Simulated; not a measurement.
Reactions of ClH₃SeSn, SMILES `[Cl][SnH2][SeH]`.

Calculated with an electronic-structure code (gas phase, PBE0-D4/def2-TZVP geometries, no zero-point term in ΔE). CBS: MP2 limit from def2 TZ/QZ plus the TZ coupled-cluster correction, frozen cores. DFT in def2-TZVPP. B3LYP here is the variant with VWN-RPA as its local correlation; programs differ in this. Elements past krypton have def2 core potentials. For Br, Ge, Se, Sn outer-core shells are correlated without core-valence functions, which leaves a few kJ/mol of doubt a bond. Scalar relativity is left out up to krypton. One conformer a species, not always the lowest.

| reaction | B3LYP-D4 (kJ/mol) | PBE0-D4 (kJ/mol) | PBE-D4 (kJ/mol) | B2PLYP (kJ/mol) | CCSD(T)/CBS(def2) (kJ/mol) |
| --- | --- | --- | --- | --- | --- |
| `[Cl][SnH2][SeH]` + `O[SiH3]` → `[SiH3][O][SnH2][Cl]` + H₂Se | 39 | 48 | 47 | 38 | 39 |
| `[Cl][SnH2][SeH]` + `[CH3][GeH2][Cl]` → `[CH3][GeH]([Cl])[SeH]` + `[Cl][SnH3]` | 15 | 14 | 14 | 16 | 21 |
| `[Cl][SnH2][SeH]` + CH₃NH₂ → `NC[SeH]` + `[Cl][SnH3]` | 126 | 126 | 123 | 126 | 131 |
| `[Cl][SnH2][SeH]` + `FCS` → `FC[S][SnH2][Cl]` + H₂Se | 17 | 19 | 17 | 21 | 19 |
| `[Cl][SnH2][SeH]` + `N#[C][Ge]([Cl])([Cl])[Cl]` → `[Cl][Ge]([Cl])([Cl])[SeH]` + `N#[C][SnH2][Cl]` | -1 | 1 | 0 | 1 | 2 |
| `[Cl][SnH2][SeH]` + HBr → `[Cl][SnH2][Br]` + H₂Se | -23 | -22 | -20 | -24 | -22 |

Largest T1 diagnostic: 0.013, for `N#[C][SnH2][Cl]`.

Wall-clock times of runs on species here (2 to 9 atoms): PBE-D4/def2-TZVPP single point (16 runs), 0.55 to 4.9 s each; PBE0-D4/def2-TZVP vibrational analysis (15 runs), 3.5 s to 2.9 min each. They ran on 2 to 4 threads of various AMD EPYC, Arm Neoverse and Intel Xeon processors (where recorded). Some hosts were shared, so the times are rough. The program was a development build.
